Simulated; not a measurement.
Relaxation of [HfCl3(OSiH3)]+ (intended: bonds 3 Cl–Hf, 1 Hf–O, 3 H–Si, 1 O–Si; every atom displaced at random, sigma 0.40 A). Method: B3LYP (VWN5)/def2-TZVP with def2 ECPs, unrestricted.

Input:
```yaml
crystal:
  periodic: [false, false, false]
  atoms:
    - { symbol: Hf, position_ang: [0.284, 0.6792, 0.9734] }
    - { symbol: Cl, position_ang: [1.306, 1.72, 2.237] }
    - { symbol: Cl, position_ang: [-1.0129, 0.1908, 2.9133] }
    - { symbol: Cl, position_ang: [-0.8367, 1.8944, 0.3981] }
    - { symbol: O, position_ang: [0.8083, -1.0948, 0.1702] }
    - { symbol: Si, position_ang: [-0.21, -0.5573, -1.7199] }
    - { symbol: H, position_ang: [-1.194, -0.9959, -1.31] }
    - { symbol: H, position_ang: [0.6666, -2.2781, -1.4723] }
    - { symbol: H, position_ang: [0.1886, 0.4416, -2.1899] }
basis:
  gaussian: { orbitals: def2-TZVP }
hamiltonian:
  xc: b3lyp5
total_charge: 1
magnetization:
  spin_polarized: true
  initial_magnetization: 1
relax:
  f_tol: 0.004
  max_steps: 150
  escape_saddle: false
```

Output:

```
[...]
mean field -48843.02757230 eV, -1794.9481562888 hartree, gradient 3.9e-6 eV, S^2 0.759810; 0 other end points of the search recorded, 0 dependent functions left out
the calculation of the forces begins
reference -48843.02792937 eV, -1794.9481694109 hartree; 44, 43 occupied and 193, 194 virtual orbitals, 1706 factors
relax step  20: F+E_penalty+E_count = -48843.02757230 eV  Δ(F+E_penalty+E_count) = -6.752e-5 eV  max|allowed force component| = 8.778e-3 eV/Å  Δτ_max = 0.0154 Å  (62 SCF iters, accepted)
these checks for a lower state are left out or cut short: starts, cluster_reference, orbital_swaps, neighbouring_geometries, increment
integrals: 0.24 GiB planned
1706 factors; their error is unknown
mean field: 2.71 GiB planned
mean field -48843.02758411 eV, -1794.9481567228 hartree, gradient 3.6e-6 eV, S^2 0.759813; 0 other end points of the search recorded, 0 dependent functions left out
the calculation of the forces begins
reference -48843.02794123 eV, -1794.9481698466 hartree; 44, 43 occupied and 193, 194 virtual orbitals, 1706 factors
relax step  21: F+E_penalty+E_count = -48843.02758411 eV  Δ(F+E_penalty+E_count) = -1.181e-5 eV  max|allowed force component| = 1.144e-2 eV/Å  Δτ_max = 0.0136 Å  (62 SCF iters, accepted)
these checks for a lower state are left out or cut short: starts, cluster_reference, orbital_swaps, neighbouring_geometries, increment
integrals: 0.24 GiB planned
1706 factors; their error is unknown
mean field: 2.71 GiB planned
mean field -48843.02761397 eV, -1794.9481578204 hartree, gradient 8.1e-6 eV, S^2 0.759815; 0 other end points of the search recorded, 0 dependent functions left out
the calculation of the forces begins
reference -48843.02797110 eV, -1794.9481709446 hartree; 44, 43 occupied and 193, 194 virtual orbitals, 1706 factors
relax step  22: F+E_penalty+E_count = -48843.02761397 eV  Δ(F+E_penalty+E_count) = -2.987e-5 eV  max|allowed force component| = 2.542e-3 eV/Å  Δτ_max = 0.0038 Å  (63 SCF iters, accepted)
these checks for a lower state are left out or cut short: starts, cluster_reference, orbital_swaps, neighbouring_geometries, increment
integrals: 0.24 GiB planned
1706 factors; their error is unknown
mean field: 2.71 GiB planned
mean field evaluation 352: about -48842.9058 eV, gradient 9.2e-1 eV
mean field -48843.02761767 eV, -1794.9481579560 hartree, gradient 7.7e-6 eV, S^2 0.759817; 0 other end points of the search recorded, 0 dependent functions left out
the calculation of the forces begins
reference -48843.02797482 eV, -1794.9481710813 hartree; 44, 43 occupied and 193, 194 virtual orbitals, 1706 factors
relax step  23: F+E_penalty+E_count = -48843.02761767 eV  Δ(F+E_penalty+E_count) = -3.691e-6 eV  max|allowed force component| = 7.069e-3 eV/Å  Δτ_max = 0.0057 Å  (63 SCF iters, accepted)
these checks for a lower state are left out or cut short: starts, cluster_reference, orbital_swaps, neighbouring_geometries, increment
integrals: 0.24 GiB planned
1706 factors; their error is unknown
mean field: 2.71 GiB planned
mean field -48843.02763535 eV, -1794.9481586059 hartree, gradient 2.6e-6 eV, S^2 0.759819; 0 other end points of the search recorded, 0 dependent functions left out
the calculation of the forces begins
reference -48843.02799252 eV, -1794.9481717317 hartree; 44, 43 occupied and 193, 194 virtual orbitals, 1706 factors
relax step  24: F+E_penalty+E_count = -48843.02763535 eV  Δ(F+E_penalty+E_count) = -1.768e-5 eV  max|allowed force component| = 5.247e-3 eV/Å  Δτ_max = 0.0042 Å  (63 SCF iters, accepted)
these checks for a lower state are left out or cut short: starts, cluster_reference, orbital_swaps, neighbouring_geometries, increment
integrals: 0.24 GiB planned
1706 factors; their error is unknown
mean field: 2.71 GiB planned
mean field evaluation 384: about -48843.0276 eV, gradient 1.8e-5 eV
mean field -48843.02764809 eV, -1794.9481590742 hartree, gradient 8.0e-6 eV, S^2 0.759821; 0 other end points of the search recorded, 0 dependent functions left out
the calculation of the forces begins
reference -48843.02800530 eV, -1794.9481722012 hartree; 44, 43 occupied and 193, 194 virtual orbitals, 1706 factors
relax step  25: F+E_penalty+E_count = -48843.02764809 eV  Δ(F+E_penalty+E_count) = -1.274e-5 eV  max|allowed force component| = 6.543e-3 eV/Å  Δτ_max = 0.0086 Å  (62 SCF iters, accepted)
these checks for a lower state are left out or cut short: starts, cluster_reference, orbital_swaps, neighbouring_geometries, increment
integrals: 0.24 GiB planned
1706 factors; their error is unknown
mean field: 2.71 GiB planned
mean field -48843.02765987 eV, -1794.9481595068 hartree, gradient 9.4e-6 eV, S^2 0.759823; 0 other end points of the search recorded, 0 dependent functions left out
the calculation of the forces begins
reference -48843.02801711 eV, -1794.9481726353 hartree; 44, 43 occupied and 193, 194 virtual orbitals, 1706 factors
relax step  26: F+E_penalty+E_count = -48843.02765987 eV  Δ(F+E_penalty+E_count) = -1.177e-5 eV  max|allowed force component| = 6.607e-3 eV/Å  Δτ_max = 0.0131 Å  (64 SCF iters, accepted)
these checks for a lower state are left out or cut short: starts, cluster_reference, orbital_swaps, neighbouring_geometries, increment
integrals: 0.24 GiB planned
1706 factors; their error is unknown
mean field: 2.71 GiB planned
mean field -48843.02766757 eV, -1794.9481597898 hartree, gradient 7.0e-6 eV, S^2 0.759822; 0 other end points of the search recorded, 0 dependent functions left out
the calculation of the forces begins
reference -48843.02802483 eV, -1794.9481729191 hartree; 44, 43 occupied and 193, 194 virtual orbitals, 1706 factors
relax step  27: F+E_penalty+E_count = -48843.02766757 eV  Δ(F+E_penalty+E_count) = -7.701e-6 eV  max|allowed force component| = 5.291e-3 eV/Å  Δτ_max = 0.0097 Å  (62 SCF iters, accepted)
these checks for a lower state are left out or cut short: starts, cluster_reference, orbital_swaps, neighbouring_geometries, increment
integrals: 0.24 GiB planned
1706 factors; their error is unknown
mean field: 2.71 GiB planned
mean field evaluation 416: about -48843.0277 eV, gradient 3.1e-4 eV
mean field -48843.02767128 eV, -1794.9481599263 hartree, gradient 7.1e-6 eV, S^2 0.759820; 0 other end points of the search recorded, 0 dependent functions left out
the calculation of the forces begins
reference -48843.02802855 eV, -1794.9481730559 hartree; 44, 43 occupied and 193, 194 virtual orbitals, 1706 factors
relax step  28: F+E_penalty+E_count = -48843.02767128 eV  Δ(F+E_penalty+E_count) = -3.714e-6 eV  max|allowed force component| = 4.218e-3 eV/Å  Δτ_max = 0.0101 Å  (62 SCF iters, accepted)
these checks for a lower state are left out or cut short: starts, cluster_reference, orbital_swaps, neighbouring_geometries, increment
integrals: 0.24 GiB planned
1706 factors; their error is unknown
mean field: 2.71 GiB planned
mean field -48843.02767448 eV, -1794.9481600439 hartree, gradient 5.7e-6 eV, S^2 0.759818; 0 other end points of the search recorded, 0 dependent functions left out
the calculation of the forces begins
reference -48843.02803174 eV, -1794.9481731731 hartree; 44, 43 occupied and 193, 194 virtual orbitals, 1706 factors
relax step  29: F+E_penalty+E_count = -48843.02767448 eV  Δ(F+E_penalty+E_count) = -3.201e-6 eV  max|allowed force component| = 2.998e-3 eV/Å  Δτ_max = 0.0023 Å  (62 SCF iters, accepted)
integrals: 0.24 GiB planned
1706 factors; their error is unknown
mean field: 2.71 GiB planned
mean field evaluation 448: about -48842.8891 eV, gradient 1.2e0 eV
mean field evaluation 480: about -48841.1217 eV, gradient 1.3e1 eV
mean field evaluation 512: about -48842.8786 eV, gradient 1.2e0 eV
mean field -48843.02767448 eV, -1794.9481600439 hartree, gradient 5.7e-6 eV, S^2 0.759818; 11 other end points of the search recorded, 0 dependent functions left out
the calculation of the forces begins
reference -48843.02803174 eV, -1794.9481731731 hartree; 44, 43 occupied and 193, 194 virtual orbitals, 1706 factors
Total energy: -48843.02803174 eV, -1794.9481731731 hartree
Atom 0 at    -0.028742     0.943049     1.508666 Å, force     0.000463    -0.000055     0.001003 eV/Å
Atom 1 at     2.152000     1.528349     2.027693 Å, force    -0.000083     0.000053    -0.000159 eV/Å
Atom 2 at    -1.016789    -0.362054     3.148148 Å, force     0.000026     0.000219    -0.000286 eV/Å
Atom 3 at    -1.347032     2.782052     0.882606 Å, force    -0.000108     0.000246    -0.000012 eV/Å
Atom 4 at    -0.024032    -0.086670    -0.216906 Å, force    -0.000669    -0.001966    -0.002998 eV/Å
Atom 5 at    -0.009216    -0.945122    -1.619208 Å, force     0.000389     0.000209     0.001470 eV/Å
Atom 6 at    -1.341464    -1.494212    -1.935866 Å, force     0.001812     0.000988     0.000124 eV/Å
Atom 7 at     0.869039    -2.118037    -1.118076 Å, force    -0.000639     0.001000    -0.000320 eV/Å
Atom 8 at     0.746137    -0.247455    -2.677155 Å, force    -0.001192    -0.000695     0.001179 eV/Å
Dipole moment:    -0.000797    -0.795561    -1.343677 e Å
```

Vibrations at the relaxed geometry, end of the output:

```
Atom 0 at    -0.028743     0.943049     1.508666 Å, force     0.000876     0.000195     0.000857 eV/Å
Atom 1 at     2.152000     1.528349     2.027693 Å, force    -0.000339    -0.000014    -0.000019 eV/Å
Atom 2 at    -1.016789    -0.362054     3.148148 Å, force     0.000035     0.000293    -0.000483 eV/Å
Atom 3 at    -1.347032     2.782052     0.882606 Å, force    -0.000154     0.000043     0.000115 eV/Å
Atom 4 at    -0.024032    -0.086670    -0.216906 Å, force    -0.000639    -0.001930    -0.002989 eV/Å
Atom 5 at    -0.009216    -0.945122    -1.619208 Å, force     0.000255     0.000118     0.001506 eV/Å
Atom 6 at    -1.341464    -1.494212    -1.935866 Å, force     0.001796     0.000997     0.000142 eV/Å
Atom 7 at     0.869039    -2.118037    -1.118076 Å, force    -0.000647     0.000996    -0.000319 eV/Å
Atom 8 at     0.746137    -0.247454    -2.677155 Å, force    -0.001183    -0.000698     0.001190 eV/Å
Dipole moment:    -0.000797    -0.795560    -1.343675 e Å
Vibrations: 44.29 45.36 49.65 77.15 90.60 98.68 157.62 169.00 258.34 332.05 354.69 372.21 471.87 475.78 647.67 688.14 917.03 937.32 1778.51 2219.58 2233.19 cm⁻¹, zero-point energy 0.769864 eV
```

Outcome: it keeps the intended bonds; minimum. The bent Hf–O–Si unit opens to nearly linear, so the Hf1···Si6 contact, short enough at the start to count as a bond by distance alone, is lost. Spin–orbit coupling is left out, which matters for heavy atoms. The multiplicity was held at 2; other spin states were not compared, and one may lie lower. <S²> = 0.76. Bonds are judged by distance (1.2 times the sum of covalent radii, 1.32 for bridging hydrogen, 1.5 where pieces are held stiffly; atoms across a flat four-ring of two O, N, S or halogen bridges, and doubly bridged s-block atoms, are not joined). Atom labels in these lines count from 1, the log counts from 0.
